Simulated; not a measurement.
Task: The mean radii <r> (bohr) of the occupied orbitals of an atom or ion are listed with their occupations. All-electron calculation, scalar-relativistic Kohn-Sham, SCAN, spin-unpolarised, spherical densities, finite nucleus; meta-GGA in the generalised Kohn-Sham scheme; Fermi nuclear charge, rms radius of each element as measured or else 0.836 A^(1/3) + 0.57 fm. Program: a radial shooting solver on a logarithmic mesh with Libxc functionals.

| orbital | occ. | <r> |
|---|---|---|
| 1s | 2 | 0.01051 |
| 2s | 2 | 0.04406 |
| 2p | 6 | 0.04358 |
| 3s | 2 | 0.1146 |
| 3p | 6 | 0.1231 |
| 3d | 10 | 0.1133 |
| 4s | 2 | 0.2448 |
| 4p | 6 | 0.2717 |
| 4d | 10 | 0.2807 |
| 4f | 14 | 0.2680 |
| 5s | 2 | 0.4884 |
| 5p | 6 | 0.5596 |
| 5d | 10 | 0.6353 |
| 6s | 2 | 1.030 |
| 6p | 6 | 1.296 |
| 5f | 14 | 0.7990 |
| 7s | 2 | 2.574 |
| 6d | 4 | 1.905 |
| 7p | 2 | 3.949 |

Name the element and its charge.

Result: Z = 108, hassium, charge 0: Hs in [Rn] 5f14 6d4 7s2 7p2. The 1s radius gives Z: for a bare nucleus <r> = (2 gamma + 1)/(2Z) with gamma = sqrt(1 - (Z/c)^2), 0.01033 bohr for Z = 108, and screening makes it slightly larger (0.01051 here). The occupations add up to 108, and the charge is Z minus that.

The run behind this took 0.32 s of wall time on one thread (processor not recorded).
